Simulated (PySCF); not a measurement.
# From a computed spectrum to the compound

A species of 5 atoms with charge 1 has these harmonic modes (PBE0, small Gaussian bases with core potentials, PySCF 2.14.0):

```tsv
cm⁻¹	km/mol	symmetry
45	8.2	a1
126	9.0	b1
130	0.0	a2
141	3.4	b2
204	1.8	a1
418	119.6	b2
419	34.0	a1
2273	331.4	b2
2279	86.3	a1
```

**Question.** Which species is it, and in which structure?

**Answer.** [Er(CN)2]+ (singlet in the valence; each metal's 4f electrons, 11 of them, lie in its core potential, out of spins and levels):
```xyz
5

Er    0.0000    0.0000   -0.3780
C     1.8323    0.0000    0.8839
N     2.8352    0.0000    1.4821
C    -1.8323    0.0000    0.8839
N    -2.8352    0.0000    1.4821
```
Ideal gas at 298.15 K and 1 bar: S = 372.2 J/(mol K), Cp = 85.3 J/(mol K), H − H(0 K) = 20.4 kJ/mol (rigid rotor, harmonic modes, spin degeneracy alone, that of the 4f electrons in the core included; the modes under 60 cm⁻¹ make these uncertain). An lcecp potential fixes the number of 4f electrons, so in runs with it no electron can move into or out of that shell.
 This is one of several that fit.

The PySCF run behind this (5 atoms in its input) took 26 s (wall time) on 2 threads of Arm Neoverse V2. The host was shared with other jobs.
